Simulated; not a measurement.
Consider the redistribution: `[CH3][GeH3]` + `C[O][GeH]([CH3])[SeH]` → `[CH3][GeH2][SeH]` + `C[O][GeH2][CH3]`.

Program: an electronic-structure code. Geometries: PBE0-D4/def2-TZVP. ΔE: electronic, gas phase. CCSD(T)/CBS is the MP2 limit (def2-TZVPP, def2-QZVPP) plus CCSD(T) − MP2 in def2-TZVPP, frozen cores. For Ge, Se outer-core shells are correlated without core-valence functions, which leaves a few kJ/mol of doubt a bond. Scalar relativity is left out up to krypton. Each species was taken in one conformer, which may not be the lowest.

```tsv
species	HF/CBS(def2) energy (Eh)
`[CH3][GeH3]`	-2116.78828
`C[O][GeH]([CH3])[SeH]`	-4630.69085
`[CH3][GeH2][SeH]`	-4516.72286
`C[O][GeH2][CH3]`	-2230.75626
```

Task: Work out ΔE.

Result: ΔE = (-4516.72286) + (-2230.75626) − (-2116.78828) − (-4630.69085) = 0.00001 Eh = 0.0 kJ/mol. CCSD(T)/CBS gives +8.8 kJ/mol.

Largest T1 diagnostic among the species: 0.011.

In def2-TZVPP, CCSD(T) changes the Hartree–Fock value by +9.3 kJ/mol (the triples alone add +1.8 kJ/mol) and MP2 changes it by +9.9 kJ/mol. The D4 term adds +5.1 kJ/mol with B3LYP and +3.1 kJ/mol with PBE0; it sums over pairs of atoms, weighted by their polarisabilities, and B3LYP, whose exchange is more repulsive, gets the larger term.

B3LYP here is the variant with VWN-RPA as its local correlation; programs differ in this.

Wall times of runs on species here (8 to 13 atoms): PBE0-D4/def2-TZVPP single point (4 runs), 1.6 to 15 s each on 2 to 4 threads, plus one NVIDIA H100 GPU for one of the runs; PBE0-D4/def2-TZVP vibrational analysis (3 runs), 64 to 90 s each on 2 to 4 threads. They ran on AMD EPYC 7R13 or Intel Xeon 6975P-C (where recorded). Some hosts and some GPUs were shared, and the program was a development build.
